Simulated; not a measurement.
Reaction (redistribution): `[O]=[V]([OH])([OH])[F]` + `[CH3][GeH]([NH2])[Cl]` → `[NH2][V](=[O])([OH])[OH]` + `[CH3][GeH]([F])[Cl]`

Calculated with an electronic-structure code (gas phase, PBE0-D4/def2-TZVP geometries, no zero-point term in ΔE). CBS: MP2 limit from def2 TZ/QZ plus the TZ coupled-cluster correction, frozen cores. Functionals use def2-TZVPP. B3LYP here is the variant with VWN-RPA as its local correlation; programs differ in this. HSE06 is defined as in plane-wave codes. For Ge, V outer-core shells are correlated without core-valence functions, which leaves a few kJ/mol of doubt a bond. Scalar relativity is left out up to krypton. One conformer a species, not always the lowest.

```
             level  ΔE (kJ/mol)  difference from CCSD(T)/CBS
       LDA (SPW92)         48.6                         10.3
            PBE-D4         48.5                         10.2
         revPBE-D4         49.8                         11.5
           BLYP-D4         44.8                          6.5
         r2SCAN-D4         48.5                         10.2
            B97M-V         45.9                          7.6
           PBE0-D4         46.8                          8.5
          B3LYP-D4         43.3                          5.0
        r2SCANh-D4         47.4                          9.1
        r2SCAN0-D4         45.9                          7.6
          HSE06-D4         46.8                          8.5
          BHLYP-D4         41.6                          3.3
      CAM-B3LYP-D4         44.4                          6.1
           ωB97X-V         47.1                          8.8
           ωB97M-V         44.6                          6.3
          PBE-QIDH         44.2                          5.9
               PBE         47.9                          9.6
            revPBE         48.2                          9.9
              BLYP         43.5                          5.2
            r2SCAN         48.4                         10.1
           r2SCANh         47.2                          8.9
           r2SCAN0         45.7                          7.4
             HSE06         46.3                          8.0
             BHLYP         40.7                          2.4
         CAM-B3LYP         43.9                          5.6
           LC-ωPBE         51.5                         13.2
RPA@PBE/def2-TZVPP         42.1                          3.8
      MP2/def2-SVP         54.5                         16.2
     CCSD/def2-SVP         47.4                          9.1
  CCSD(T)/def2-SVP         50.0                         11.7
    MP2/def2-TZVPP         39.5                          1.2
SCS-MP2/def2-TZVPP         39.3                          1.0
   CCSD/def2-TZVPP         41.6                          3.3
CCSD(T)/def2-TZVPP         42.1                          3.8
     HF/def2-QZVPP         39.8                          1.5
    MP2/def2-QZVPP         36.8                         -1.5
SCS-MP2/def2-QZVPP         36.7                         -1.6
      HF/CBS(def2)         39.6                          1.3
     MP2/CBS(def2)         35.7                         -2.6
    CCSD/CBS(def2)         37.8                         -0.5
       CCSD(T)/CBS         38.3                            0
```

Largest T1 diagnostic among the species: 0.033, so the coupled-cluster value is less sure than usual.

Leaving LDA and LC-ωPBE aside and taking each functional with its dispersion term where it has one, the values spread over 8.2 kJ/mol, from BHLYP-D4 to revPBE-D4. At CCSD(T), def2-SVP lies +11.6 kJ/mol from the extrapolated value and def2-TZVPP +3.8 kJ/mol.

CCSD(T)/CBS has its own doubt, a few kJ/mol and more with outer-core shells, so smaller differences from it don't rank the levels.

Wall times of runs on species here (7 to 10 atoms): revPBE-D4/def2-TZVPP single point (4 runs), 1.7 to 3.7 s each; PBE0-D4/def2-TZVPP single point (4 runs), 2.6 to 5.5 s each; r2SCAN-D4/def2-TZVPP single point (4 runs), 4 to 6 s each; r2SCAN0-D4/def2-TZVPP single point (4 runs), 4.6 to 6.5 s each; wB97M-V/def2-TZVPP single point (4 runs), 9.5 to 17 s each; CCSD(T)/def2-TZVPP single point (4 runs), 99 s to 4.2 min each. They ran on 4 threads of Arm Neoverse V1 or Intel Xeon Platinum 8259CL (where recorded). Some hosts were shared, and the program was a development build.
